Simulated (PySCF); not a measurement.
# Finite-field polarisability of C⁺ (carbon, charge +1)

[He] 2s2 2p1, 2P determinant. Calculation: PySCF 2.14, in aug-cc-pVQZ-DK (6s5p4d3f2g, 80 functions); the spin-free X2C one-electron Hamiltonian (Gaussian nucleus). Frozen: 1s2. Energy changes in a uniform field (μhartree):

```tsv
axis	F (au)	HF	MP2	CCSD	CCSD(T)
x	0.0056	-99.900	-89.113	-88.874	-88.889
x	0.0112	-399.585	-356.666	-355.563	-355.616
y	0.0057	-99.853	-94.621	-91.522	-91.492
y	0.0114	-399.476	-378.579	-366.197	-366.078
```

By symmetry the remaining axis equals x.

Problem. Derive α along x at CCSD(T) from the two fields.

Solution. With ΔE = −αF²/2 − γF⁴/24, α = −(16 ΔE(F) − ΔE(2F))/(6F²) = 5.669 bohr³.

Problem. And the mean polarisability at each level?

Solution. The components xx, yy, zz at CCSD(T) are 5.669, 5.631, 5.669, the third axis being equal by symmetry to one of the two computed. Means: HF 6.296, MP2 5.729, CCSD 5.656, CCSD(T) 5.656 bohr³.
